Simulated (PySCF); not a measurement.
Ga(H)(OH)2(SH2) (GaH₅O₂S), SMILES S.[OH][GaH][OH] (of its parts, which are bonded in the computed structure), neutral, multiplicity 1. Atoms are numbered in the order given.

```xyz
9

Ga     0.7041     0.1965    -0.2252
H      1.8526    -0.7985    -0.5576
O      0.6056     1.2656     1.2305
H      1.2988     1.1189     1.8858
O     -0.4118     0.8168    -1.5157
H     -0.7269     1.7081    -1.3145
S     -1.3928    -1.4723     0.5195
H     -1.6623    -0.5164     1.4398
H     -1.8543    -0.7059    -0.5028
```
Charge 0, spin multiplicity 1.

Geometry optimised at B3LYP-D3(BJ)/def2-SVP. The structure was generated by enumeration; whether it is a known compound was not checked. Other conformers were not sampled.

These are PySCF with TDDFT-PBE/def2-SVPD values and carry that method's errors.

Vertical excitations. Gas-phase values at a fixed geometry.

Computed UV-visible absorptions:
```json
[
 {"state": "S1", "energy (eV)": "5.66", "λ (nm)": "219", "f": "0.040", "main pairs": "HOMO→LUMO 90 %"},
 {"state": "S2", "energy (eV)": "5.69", "λ (nm)": "218", "f": "0.004", "main pairs": "HOMO→LUMO+1 94 %"},
 {"state": "S3", "energy (eV)": "5.82", "λ (nm)": "213", "f": "0.019", "main pairs": "HOMO−1→LUMO 97 %"},
 {"state": "S4", "energy (eV)": "5.89", "λ (nm)": "211", "f": "0.003", "main pairs": "HOMO−1→LUMO+1 93 %"},
 {"state": "S5", "energy (eV)": "6.18", "λ (nm)": "201", "f": "0.018", "main pairs": "HOMO→LUMO+2 56 %, HOMO−1→LUMO+2 18 %, HOMO→LUMO+3 15 %"},
 {"state": "S6", "energy (eV)": "6.29", "λ (nm)": "197", "f": "0.022", "main pairs": "HOMO→LUMO+3 75 %"},
 {"state": "S7", "energy (eV)": "6.38", "λ (nm)": "194", "f": "0.044", "main pairs": "HOMO−1→LUMO+2 44 %, HOMO−2→LUMO+1 31 %, HOMO→LUMO+2 13 %"},
 {"state": "S8", "energy (eV)": "6.44", "λ (nm)": "192", "f": "0.018", "main pairs": "HOMO−2→LUMO 70 %"},
 {"state": "S9", "energy (eV)": "6.50", "λ (nm)": "191", "f": "0.058", "main pairs": "HOMO−2→LUMO+1 53 %, HOMO−2→LUMO 15 %"},
 {"state": "S10", "energy (eV)": "6.52", "λ (nm)": "190", "f": "0.022", "main pairs": "HOMO−1→LUMO+3 78 %"},
 {"state": "T1", "energy (eV)": "5.44", "λ (nm)": "228", "f": "0", "main pairs": "HOMO→LUMO 98 %"},
 {"state": "T2", "energy (eV)": "5.49", "λ (nm)": "226", "f": "0", "main pairs": "HOMO→LUMO+1 95 %"},
 {"state": "T3", "energy (eV)": "5.65", "λ (nm)": "220", "f": "0", "main pairs": "HOMO−1→LUMO 94 %"},
 {"state": "T4", "energy (eV)": "5.74", "λ (nm)": "216", "f": "0", "main pairs": "HOMO→LUMO+2 88 %"}
]
```
Triplets are in the Tamm–Dancoff approximation, which puts them higher than full response would, so one can lie above its singlet here.
